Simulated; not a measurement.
Computed with an electronic-structure code on PBE0-D4/def2-TZVP structures; ΔE is electronic, products minus reactants. CCSD(T)/CBS is the MP2 limit (def2-TZVPP, def2-QZVPP) plus CCSD(T) − MP2 in def2-TZVPP, frozen cores. This one scheme is used for every species. DFT in def2-TZVPP. One conformer a species, not always the lowest.

Consider the cleavage of the Si–Si bond: `O[SiH2][SiH]([SiH3])S` + CH₃OH → `CO[SiH]([SiH3])S` + `O[SiH3]`.

`O[SiH2][SiH]([SiH3])S`:

Cartesian coordinates in Å:
```
O -2.746 0.038 0.042
Si -1.385 -0.352 -0.817
Si 0.338 -0.271 0.760
Si 2.429 0.012 -0.246
S -0.037 1.471 1.960
H -3.567 0.149 -0.440
H -1.510 -1.697 -1.451
H -1.144 0.635 -1.909
H 0.351 -1.515 1.583
H 3.476 0.259 0.781
H 2.784 -1.216 -1.007
H 2.385 1.166 -1.183
H -1.374 1.321 1.926
```

CH₃OH:

```xyz
6

C    -0.017    0.017   -0.355
O     0.514   -0.332    0.902
H     0.662   -0.380   -1.110
H    -0.082    1.104   -0.494
H    -1.009   -0.418   -0.527
H    -0.068    0.010    1.584
```

`CO[SiH]([SiH3])S`:

Cartesian coordinates in Å:
```
C -1.488 -1.659 0.754
O -0.323 -1.079 0.204
Si -0.253 0.464 -0.348
Si 1.925 0.783 -1.120
S -0.747 1.923 1.142
H -2.313 -1.652 0.033
H -1.805 -1.125 1.656
H -1.260 -2.693 1.016
H -1.311 0.705 -1.370
H 2.012 2.098 -1.808
H 2.851 0.788 0.045
H 2.337 -0.291 -2.064
H 0.375 1.737 1.860
```

`O[SiH3]`:

Cartesian coordinates in Å:
```
O 0.801 0.880 -0.477
Si -0.131 -0.368 0.061
H 0.542 1.769 -0.234
H -0.180 -0.416 1.549
H 0.499 -1.601 -0.461
H -1.530 -0.264 -0.438
```

(1) Is it downhill or uphill in electronic energy at CCSD(T)/CBS, and by how much? (Estimate.)

(2) What do these levels give: r2SCAN-D4, ωB97M-V, MP2/def2-TZVPP, CCSD/def2-TZVPP, CCSD(T)/def2-TZVPP, SCS-MP2/def2-QZVPP? (Best estimate.)

Largest T1 diagnostic among the species: 0.013.

Answers

(1) Computed: Downhill: ΔE = -98.4 kJ/mol.

(2) The program gave: r2SCAN-D4 -94.8, ωB97M-V -102.9, MP2/def2-TZVPP -106.6, CCSD/def2-TZVPP -103.1, CCSD(T)/def2-TZVPP -100.5, SCS-MP2/def2-QZVPP -110.1 kJ/mol.

The D4 term adds +4.0 kJ/mol with B3LYP and +2.3 kJ/mol with PBE0; it sums over pairs of atoms, weighted by their polarisabilities, and B3LYP, whose exchange is more repulsive, gets the larger term. In def2-TZVPP, CCSD(T) changes the Hartree–Fock value by +21.6 kJ/mol (the triples alone add +2.6 kJ/mol) and MP2 changes it by +15.5 kJ/mol. From PBE to PBE0 (25 % exact exchange), in def2-TZVPP and without D4, ΔE moves by −4.6 kJ/mol.

B3LYP here is the variant with VWN-RPA as its local correlation; programs differ in this.

Wall-clock times of runs on species here (6 to 13 atoms): PBE0-D4/def2-TZVPP single point (4 runs), 1 to 14 s each; r2SCAN-D4/def2-TZVPP single point (4 runs), 2 to 18 s each; wB97M-V/def2-TZVPP single point (4 runs), 3.9 to 39 s each; PBE0-D4/def2-TZVP relaxation (4 runs), 6 s to 4.1 min each; MP2/def2-QZVPP single point (3 runs), 4.3 to 96 s each; CCSD(T)/def2-TZVPP single point (4 runs), 5.5 s to 16 min each. They ran on 2 to 4 threads of Arm Neoverse V1 (where recorded). Some hosts were shared, and the program was a development build.
